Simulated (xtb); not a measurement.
xtb input (GFN2-xTB):

```bash
xtb mol.xyz --gfn 2 --sp --chrg 1 --uhf 0
```
mol.xyz:
```
3

C     -0.00000000    -0.00000000    -0.51434260
O      0.00000000     0.00000000     0.58709749
H     -0.00000000    -0.00000000    -1.61072432
```

Output:

```
           -------------------------------------------------
          |                Calculation Setup                |
           -------------------------------------------------

           -------------------------------------------------
          |                 G F N 2 - x T B                 |
           -------------------------------------------------

        Reference                      10.1021/acs.jctc.8b01176
      * Hamiltonian:
        H0-scaling (s, p, d)           1.850000    2.230000    2.230000
        zeta-weighting                 0.500000
      * Dispersion:
        s8                             2.700000
        a1                             0.520000
        a2                             5.000000
        s9                             5.000000
      * Repulsion:
        kExp                           1.500000    1.000000
        rExp                           1.000000
      * Coulomb:
        alpha                          2.000000
        third order                    shell-resolved
        anisotropic                    true
        a3                             3.000000
        a5                             4.000000
        cn-shift                       1.200000
        cn-exp                         4.000000
        max-rad                        5.000000

          ...................................................
          :                      SETUP                      :
          :.................................................:
          :  # basis functions                   9          :
          :  # atomic orbitals                   9          :
          :  # shells                            5          :
          :  # electrons                        10          :
          :  max. iterations                   250          :
          :  Hamiltonian                  GFN2-xTB          :
          :  restarted?                      false          :
          :  GBSA solvation                  false          :
          :  PC potential                    false          :
          :  electronic temp.          300.0000000     K    :
          :  accuracy                    1.0000000          :
          :  -> integral cutoff          0.2500000E+02      :
          :  -> integral neglect         0.1000000E-07      :
          :  -> SCF convergence          0.1000000E-05 Eh   :
          :  -> wf. convergence          0.1000000E-03 e    :
          :  Broyden damping             0.4000000          :
          :  net charge                          1          :
          :  unpaired electrons                  0          :
          ...................................................

 iter      E             dE          RMSdq      gap      omega  full diag
   1     -6.2016962 -0.620170E+01  0.104E+01    7.34       0.0  T
   2     -6.2127847 -0.110885E-01  0.697E+00    7.41       1.0  T
   3     -6.2041155  0.866926E-02  0.341E+00    7.05       1.0  T
   4     -6.2221110 -0.179955E-01  0.201E-01    7.05       1.0  T
   5     -6.2221452 -0.342258E-04  0.401E-02    7.09       1.4  T
   6     -6.2221474 -0.218880E-05  0.973E-03    7.09       5.9  T
   7     -6.2221475 -0.355299E-07  0.212E-03    7.09      27.2  T
   8     -6.2221475 -0.829653E-08  0.495E-04    7.09     116.7  T
   9     -6.2221475 -0.398730E-10  0.424E-05    7.09    1362.3  T

   *** convergence criteria satisfied after 9 iterations ***

         #    Occupation            Energy/Eh            Energy/eV
      -------------------------------------------------------------
         1        2.0000           -1.1547786             -31.4231
         2        2.0000           -1.0022927             -27.2738
         3        2.0000           -0.9832062             -26.7544
         4        2.0000           -0.9832062             -26.7544
         5        2.0000           -0.8970360             -24.4096 (HOMO)
         6                         -0.6365779             -17.3222 (LUMO)
         7                         -0.6365779             -17.3222
         8                         -0.2520682              -6.8591
         9                          0.8015840              21.8122
      -------------------------------------------------------------
                  HL-Gap            0.2604581 Eh            7.0874 eV
             Fermi-level           -0.7668069 Eh          -20.8659 eV

 SCC (total)                   0 d,  0 h,  0 min,  0.001 sec
 SCC setup                      ...        0 min,  0.000 sec (  5.340%)
 Dispersion                     ...        0 min,  0.000 sec (  1.704%)
 classical contributions        ...        0 min,  0.000 sec (  1.012%)
 integral evaluation            ...        0 min,  0.000 sec ( 11.200%)
 iterations                     ...        0 min,  0.001 sec ( 61.067%)
 molecular gradient             ...        0 min,  0.000 sec ( 13.307%)
 printout                       ...        0 min,  0.000 sec (  5.728%)

         :::::::::::::::::::::::::::::::::::::::::::::::::::::
         ::                     SUMMARY                     ::
         :::::::::::::::::::::::::::::::::::::::::::::::::::::
         :: total energy              -6.121803696495 Eh    ::
         :: gradient norm              0.043410683809 Eh/a0 ::
         :: HOMO-LUMO gap              7.087424721171 eV    ::
         ::.................................................::
         :: SCC energy                -6.222147461020 Eh    ::
         :: -> isotropic ES            0.188195937066 Eh    ::
         :: -> anisotropic ES         -0.020684855361 Eh    ::
         :: -> anisotropic XC          0.006509924407 Eh    ::
         :: -> dispersion             -0.000274836910 Eh    ::
         :: repulsion energy           0.100343764525 Eh    ::
         :: add. restraining           0.000000000000 Eh    ::
         :: total charge               1.000000000000 e     ::
         :::::::::::::::::::::::::::::::::::::::::::::::::::::

           -------------------------------------------------
          |                Property Printout                |
           -------------------------------------------------

    * Orbital Energies and Occupations

         #    Occupation            Energy/Eh            Energy/eV
      -------------------------------------------------------------
         1        2.0000           -1.1547786             -31.4231
         2        2.0000           -1.0022927             -27.2738
         3        2.0000           -0.9832062             -26.7544
         4        2.0000           -0.9832062             -26.7544
         5        2.0000           -0.8970360             -24.4096 (HOMO)
         6                         -0.6365779             -17.3222 (LUMO)
         7                         -0.6365779             -17.3222
         8                         -0.2520682              -6.8591
         9                          0.8015840              21.8122
      -------------------------------------------------------------
                  HL-Gap            0.2604581 Eh            7.0874 eV
             Fermi-level           -0.7668069 Eh          -20.8659 eV

     #   Z          covCN         q      C6AA      α(0)
     1   6 C        1.779     0.334    23.782     7.883
     2   8 O        0.856     0.327    11.375     4.522
     3   1 H        0.924     0.338     0.605     1.217

 Mol. C6AA /au·bohr⁶  :         80.830299
 Mol. C8AA /au·bohr⁸  :       1928.104626
 Mol. α(0) /au        :         13.621462

Wiberg/Mayer (AO) data.
largest (>0.10) Wiberg bond orders for each atom

 ---------------------------------------------------------------------------
     #   Z sym  total        # sym  WBO       # sym  WBO       # sym  WBO
 ---------------------------------------------------------------------------
Note: The following floating-point exceptions are signalling: IEEE_DENORMAL
normal termination of xtb
     1   6 C    3.699 --     2 O    2.841     3 H    0.858
     2   8 O    2.868 --     1 C    2.841
     3   1 H    0.885 --     1 C    0.858
 ---------------------------------------------------------------------------

Topologies differ in total number of bonds
Writing topology from bond orders to xtbtopo.mol

molecular dipole:
                 x           y           z       tot (Debye)
 q only:        0.000       0.000      -0.992
   full:        0.000      -0.000      -1.134       2.883
molecular quadrupole (traceless):
                xx          xy          yy          xz          yz          zz
 q only:       -1.927       0.000      -1.927       0.000       0.000       3.855
  q+dip:       -2.607       0.000      -2.607      -0.000       0.000       5.214
   full:       -1.605      -0.000      -1.605       0.000       0.000       3.210

           -------------------------------------------------
          | TOTAL ENERGY               -6.121803696495 Eh   |
          | GRADIENT NORM               0.043410683809 Eh/α |
          | HOMO-LUMO GAP               7.087424721171 eV   |
           -------------------------------------------------

------------------------------------------------------------------------
------------------------------------------------------------------------
 total:
 SCF:
```
